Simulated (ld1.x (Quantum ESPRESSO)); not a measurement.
Configuration tests for B (Z = 5) (PAW)

B (Z = 5), PAW, made with ld1.x (Quantum ESPRESSO) 7.5 (PBEsol, fully relativistic). Core [He], reference 2s2 2p1. Waves: 2s (bound): rcut 1.60, rcutus 1.85 bohr; 2s channel at 1.1 Ry: rcut 1.60, rcutus 1.85 bohr; 2p (bound): rcut 2.40, rcutus 3.15 bohr; 2p channel at 1 Ry: rcut 2.40, rcutus 3.15 bohr. Local part: all-electron potential smoothed inside 2.70 bohr (lloc = -2). Core correction: Bessel-smoothed model core inside 1.75 bohr. Augmentation charge: PSQ, inside the norm-conserving radii.

Open shells are filled in proportion to 2j + 1 (rel_dist='average').

Energies are relative to the spin-unpolarised reference configuration 2s2 2p1; without spin polarisation the order of configurations can differ from experiment.

```
valence configuration  charge  ΔE all-electron (eV)  error AE − PS (meV)
              2s2 2p0      +1                 8.139                 -0.2
              2s1 2p0      +2                33.401                 -4.4
            2s2 2p0.5    +0.5                 2.855                  0.0
              2s0 2p3       0                11.657                 -3.0
              2s1 2p2       0                 5.819                 -0.7
              2s1 2p1      +1                14.264                 -1.5
            2s2 2p1.3    -0.3                -0.724                  0.0
```

ld1.x printed “convergence not achieved” for 2 of the counted tests; their residual had stalled under 1e-8, short of the target of 1e-14.

The ghost test of this file was not conclusive.

Cost: the run behind this needed 3 s (wall time) on one thread (processor not recorded).
